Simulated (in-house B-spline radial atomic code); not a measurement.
Orbital energies and mean radii along the 58-electron series, configuration 1s2 2s2 2p6 3s2 3p6 3d10 4s2 4p6 4d10 4f5/2(6) 4f7/2(6). The effective charge is n√(-2ε), a non-relativistic measure. Computed with a radial B-spline atomic code at the basis-set limit: Dirac-Hartree-Fock, jj configuration that fills j = l - 1/2 first, finite nuclei.

```tsv
ion	Z	energy of 4d5/2 (Eh)	mean radius of 4d5/2 (bohr)	energy of 4p3/2 (Eh)	mean radius of 4p3/2 (bohr)	energy of 4f5/2 (Eh)	mean radius of 4f5/2 (bohr)	energy of 4d3/2 (Eh)	mean radius of 4d3/2 (bohr)	effective charge of 4d5/2
Po26+	84	-43.447	0.40378	-52.713	0.39563	-33.024	0.39274	-44.647	0.3939	37.287
At27+	85	-45.938	0.39592	-55.47	0.38857	-35.264	0.38326	-47.212	0.38607	38.341
Rn28+	86	-48.493	0.38836	-58.296	0.38173	-37.569	0.37427	-49.846	0.37853	39.393
Fr29+	87	-51.114	0.38108	-61.191	0.37511	-39.94	0.36573	-52.549	0.37126	40.443
Ra30+	88	-53.8	0.37406	-64.157	0.3687	-42.376	0.35761	-55.321	0.36426	41.492
Ac31+	89	-56.55	0.3673	-67.192	0.36249	-44.876	0.34986	-58.161	0.3575	42.539
Th32+	90	-59.365	0.36077	-70.296	0.35646	-47.442	0.34247	-61.071	0.35098	43.585
Pa33+	91	-62.244	0.35446	-73.471	0.35062	-50.072	0.33541	-64.049	0.34467	44.63
U34+	92	-65.188	0.34837	-76.716	0.34496	-52.767	0.32865	-67.097	0.33858	45.673
Np35+	93	-68.197	0.34249	-80.03	0.33945	-55.526	0.32217	-70.213	0.33269	46.715
Pu36+	94	-71.269	0.33679	-83.415	0.33411	-58.35	0.31595	-73.399	0.32699	47.756
```

(1) How does the screening of 4d5/2 change?

## Answers

(1) Z less the effective charge goes from 46.71 at Z = 84 to 46.24 at Z = 94; as the effective charge is taken from the energy by the non-relativistic formula, relativistic binding enters this too.

Cost: 11 timed runs behind this needed 0.63 to 0.91 s of wall time each (median 0.89 s), on one thread (processor not recorded).
